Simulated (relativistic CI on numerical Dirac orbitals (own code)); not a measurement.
Inner-shell lines of Pr44+

These numbers are calculated, not measured: Dirac-Coulomb-Breit CI, separate exchange-only KLI orbitals for each configuration, a model potential for QED, unscaled Slater integrals (own radial code, finite nucleus).

CI space (outside the closed core 1s2 2p6): 2s2 3s2 3p3, 2s 3s2 3p4, 2s 3s2 3p3 4p, 2s 3s 3p4 4p, 2s2 3s 3p4, 2s 3s 3p5. Levels of other configurations are missing.

The table holds the strongest lines. The upper levels have an inner-shell vacancy. Auger decay, open to those above the ionisation limit, is not computed, and radiative decays to configurations outside the model are missing too. Absolute energies can be off by a few tenths of a per cent, so close lines can change order. LS names give the leading component, which can be well under half, for lower levels too. Brackets number the levels in order of energy.

```csv
E (eV),Upper,Lower,A (s⁻¹),gA (s⁻¹)
5919.7,2s 3s2 3p4 4P_5/2 [14],2s2 3s2 3p3 2D°_5/2 [3],7.44e+13,4.46e+14
5920.8,2s 3s2 3p4 2P_1/2 [18],2s2 3s2 3p3 2P°_3/2 [6],1.30e+14,2.60e+14
5924.5,2s 3s2 3p4 2D_5/2 [19],2s2 3s2 3p3 2P°_3/2 [6],1.19e+14,7.13e+14
5925.6,2s 3s2 3p4 2S_1/2 [16],2s2 3s2 3p3 2P°_1/2 [4],1.78e+14,3.56e+14
5925.8,2s 3s2 3p4 2P_3/2 [15],2s2 3s2 3p3 2D°_5/2 [3],1.55e+14,6.20e+14
5927.8,2s 3s2 3p4 2D_3/2 [20],2s2 3s2 3p3 2P°_3/2 [6],6.95e+13,2.78e+14
5929.5,2s 3s2 3p4 4P_5/2 [14],2s2 3s2 3p3 4S°_3/2 [2],9.29e+13,5.57e+14
6033.8,2s 3s2 3p4 2P_1/2 [18],2s2 3s2 3p3 2P°_1/2 [4],1.06e+14,2.11e+14
6040.5,2s 3s2 3p4 4P_5/2 [14],2s2 3s2 3p3 2P°_3/2 [1],5.73e+13,3.44e+14
6040.8,2s 3s2 3p4 2D_3/2 [20],2s2 3s2 3p3 2P°_1/2 [4],9.60e+13,3.84e+14
6044.8,2s 3s 3p5 2P°_1/2 [24],2s2 3s 3p4 2P_3/2 [8],2.84e+14,5.68e+14
6046.7,2s 3s2 3p4 2P_3/2 [15],2s2 3s2 3p3 2P°_3/2 [1],2.81e+14,1.12e+15
6047.4,2s 3s 3p5 4P°_5/2 [21],2s2 3s 3p4 4P_5/2 [5],1.61e+14,9.64e+14
6050.0,2s 3s2 3p4 2D_5/2 [19],2s2 3s2 3p3 2D°_5/2 [3],1.50e+14,8.99e+14
6050.8,2s 3s2 3p4 4P_3/2 [17],2s2 3s2 3p3 4S°_3/2 [2],1.32e+14,5.27e+14
6053.3,2s 3s2 3p4 2D_3/2 [20],2s2 3s2 3p3 2D°_5/2 [3],2.02e+14,8.08e+14
6053.3,2s 3s2 3p4 2S_1/2 [23],2s2 3s2 3p3 2P°_3/2 [6],3.06e+14,6.13e+14
6055.5,2s 3s 3p5 2P°_3/2 [27],2s2 3s 3p4 2D_5/2 [10],2.18e+14,8.73e+14
6056.0,2s 3s2 3p4 2P_1/2 [18],2s2 3s2 3p3 4S°_3/2 [2],2.32e+14,4.64e+14
6058.9,2s 3s2 3p4 2S_1/2 [16],2s2 3s2 3p3 2P°_3/2 [1],1.48e+14,2.97e+14
6060.9,2s 3s 3p5 2P°_3/2 [22],2s2 3s 3p4 4P_5/2 [5],1.93e+14,7.74e+14
7620.6,2s 3s 3p4 4p 4D°_7/2 [71],2s2 3s 3p4 4P_5/2 [5],3.85e+13,3.08e+14
7632.5,2s 3s2 3p3 4p 4P_5/2 [30],2s2 3s2 3p3 2P°_3/2 [1],4.17e+13,2.50e+14
7635.6,2s 3s2 3p3 4p 2F_7/2 [44],2s2 3s2 3p3 2D°_5/2 [3],4.26e+13,3.41e+14
7637.3,2s 3s2 3p3 4p 4P_5/2 [41],2s2 3s2 3p3 4S°_3/2 [2],3.44e+13,2.07e+14
7645.6,2s 3s2 3p3 4p 2D_5/2 [77],2s2 3s2 3p3 2P°_3/2 [6],4.58e+13,2.75e+14
7666.8,2s 3s 3p4 4p 4D°_7/2 [84],2s2 3s 3p4 4P_5/2 [5],2.78e+13,2.23e+14
7677.1,2s 3s 3p4 4p 4P°_5/2 [88],2s2 3s 3p4 4P_5/2 [5],6.95e+13,4.17e+14
7682.8,2s 3s 3p4 4p 4D°_7/2 [89],2s2 3s 3p4 4P_5/2 [5],4.81e+13,3.85e+14
7685.0,2s 3s2 3p3 4p 2D_5/2 [36],2s2 3s2 3p3 2P°_3/2 [1],8.35e+13,5.01e+14
7687.6,2s 3s2 3p3 4p 2D_5/2 [60],2s2 3s2 3p3 2D°_5/2 [3],6.40e+13,3.84e+14
7688.3,2s 3s2 3p3 4p 4P_3/2 [54],2s2 3s2 3p3 4S°_3/2 [2],7.03e+13,2.81e+14
7688.8,2s 3s2 3p3 4p 2F_7/2 [61],2s2 3s2 3p3 2D°_5/2 [3],6.01e+13,4.81e+14
7689.0,2s 3s2 3p3 4p 4P_5/2 [55],2s2 3s2 3p3 4S°_3/2 [2],5.40e+13,3.24e+14
7690.0,2s 3s2 3p3 4p 2D_5/2 [96],2s2 3s2 3p3 2P°_3/2 [6],7.45e+13,4.47e+14
```

Time and hardware: the calculation behind this took 0.19 s (wall time) on one thread (processor not recorded).
